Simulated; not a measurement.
Program: an electronic-structure code.

Input:

```yaml
crystal:
  periodic: [false, false, false]
  atoms:
    - { symbol: Al, position_ang: [0.003786, -0.107615, 0.085636] }
    - { symbol: H, position_ang: [0.080543, -0.585598, 1.603198] }
    - { symbol: F, position_ang: [1.451099, 0.019411, -0.730632] }
    - { symbol: O, position_ang: [-1.397381, -0.233139, -0.864876] }
    - { symbol: H, position_ang: [-2.24161, -0.604473, -0.612763] }
    - { symbol: F, position_ang: [-0.041674, 1.827162, 0.747642] }
    - { symbol: H, position_ang: [0.153037, 1.735752, 1.657296] }
basis:
  gaussian: { orbitals: def2-SVP }
hamiltonian:
  xc: pbe0
  dispersion: d4
neb:
  order_check: false
  images: 0
  f_tol: 0.03
  max_iterations: 8
  final_atoms:
    - { symbol: Al, position_ang: [-0.09628233, 0.58886268, -0.1969024] }
    - { symbol: H, position_ang: [0.06723519, -0.13375059, 1.84747517] }
    - { symbol: F, position_ang: [1.27572349, -0.22331476, -0.64546693] }
    - { symbol: O, position_ang: [-1.62727409, -0.07587463, -0.42601777] }
    - { symbol: H, position_ang: [-1.81527892, -0.91526279, -0.8463431] }
    - { symbol: F, position_ang: [0.03750516, 2.18721647, 0.21944006] }
    - { symbol: H, position_ang: [0.16617149, 0.62362362, 1.93331597] }
  initial_path:
    images:
      - { positions_ang: [[0.003786, -0.107615, 0.085636], [0.080543, -0.585598, 1.603198], [1.451099, 0.019411, -0.730632], [-1.397381, -0.233139, -0.864876], [-2.24161, -0.604473, -0.612763], [-0.041674, 1.827162, 0.747642], [0.153037, 1.735752, 1.657296]] }
      - { positions_ang: [[0.00190881, -0.08660947, 0.06790598], [0.06925947, -0.46723389, 1.66390525], [1.44979041, 0.01284202, -0.75863503], [-1.4300543, -0.18638581, -0.86568885], [-2.20750688, -0.65211293, -0.61992619], [-0.01290426, 1.83897803, 0.72094914], [0.13730675, 1.59202206, 1.6769907]] }
      - { positions_ang: [[3.161e-05, -0.06560393, 0.05017596], [0.05797595, -0.34886979, 1.7246125], [1.44848182, 0.00627303, -0.78663806], [-1.46272759, -0.13963262, -0.8665017], [-2.17340376, -0.69975285, -0.62708939], [0.01586548, 1.85079405, 0.69425628], [0.12157649, 1.44829211, 1.6966854]] }
      - { positions_ang: [[-0.00184558, -0.0445984, 0.03244594], [0.04669242, -0.23050568, 1.78531976], [1.44717323, -0.00029595, -0.81464109], [-1.49540089, -0.09287944, -0.86731455], [-2.13930064, -0.74739278, -0.63425258], [0.04463521, 1.86261008, 0.66756343], [0.10584624, 1.30456217, 1.7163801]] }
      - { positions_ang: [[-0.00372277, -0.02359287, 0.01471592], [0.03540889, -0.11214158, 1.84602701], [1.44586464, -0.00686493, -0.84264412], [-1.52807419, -0.04612625, -0.8681274], [-2.10519752, -0.79503271, -0.64141578], [0.07340495, 1.87442611, 0.64087057], [0.09011599, 1.16083222, 1.7360748]] }
      - { positions_ang: [[-0.00559996, -0.00258733, -0.0030141], [0.02412537, 0.00622253, 1.90673426], [1.44455606, -0.01343392, -0.87064715], [-1.56074749, 0.00062694, -0.86894025], [-2.0710944, -0.84267263, -0.64857897], [0.10217469, 1.88624213, 0.61417771], [0.07438573, 1.01710228, 1.7557695]] }
      - { positions_ang: [[-0.02373644, 0.11570267, -0.04179176], [0.03274733, -0.02177209, 1.89488244], [1.41078954, -0.05541008, -0.82561111], [-1.57405281, -0.01467337, -0.78035575], [-2.0199313, -0.85719066, -0.6881318], [0.08924079, 1.946437, 0.53523018], [0.09274288, 0.93840655, 1.79127879]] }
      - { positions_ang: [[-0.04187291, 0.23399267, -0.08056942], [0.0413693, -0.04976672, 1.88303063], [1.37702303, -0.09738625, -0.78057506], [-1.58735813, -0.02997369, -0.69177126], [-1.96876821, -0.8717087, -0.72768463], [0.07630688, 2.00663187, 0.45628265], [0.11110004, 0.85971082, 1.82678809]] }
      - { positions_ang: [[-0.06000938, 0.35228267, -0.11934708], [0.04999126, -0.07776134, 1.87117881], [1.34325652, -0.13936242, -0.73553902], [-1.60066345, -0.045274, -0.60318676], [-1.91760511, -0.88622673, -0.76723745], [0.06337297, 2.06682674, 0.37733512], [0.12945719, 0.78101509, 1.86229738]] }
      - { positions_ang: [[-0.07814586, 0.47057267, -0.15812474], [0.05861323, -0.10575596, 1.85932699], [1.30949001, -0.18133859, -0.69050297], [-1.61396877, -0.06057432, -0.51460226], [-1.86644202, -0.90074476, -0.80679028], [0.05043907, 2.1270216, 0.29838759], [0.14781434, 0.70231935, 1.89780668]] }
      - { positions_ang: [[-0.09628233, 0.58886268, -0.1969024], [0.06723519, -0.13375059, 1.84747517], [1.27572349, -0.22331476, -0.64546693], [-1.62727409, -0.07587463, -0.42601777], [-1.81527892, -0.91526279, -0.8463431], [0.03750516, 2.18721647, 0.21944006], [0.16617149, 0.62362362, 1.93331597]] }
```

Run as:

```bash
$ dft run input.yaml --threads 1 --pin off --max-ram 2048MiB --backend cpu --events-out ev --progress --plain --runs-dir out
```

What does the program answer?

The program refused the input.

```
Error: 2 input errors — fix all and re-run
  1. invalid value for `neb.images`: must be ≥ 1; got 0
  2. invalid value for `neb.initial_path`: its number of entries is 11 where neb.images is 0 — a listed band holds both endpoints and every movable image in path order, neb.images + 2 = 2 entries, and is never re-spaced: set neb.images to 9, or list 2 entries
```

Run time: the PBE0-D4/def2-SVP path search behind this (7 atoms in its input) lasted 0.04 s of wall time on one thread of Arm Neoverse N1. The host was shared with other jobs. The program was a development build.
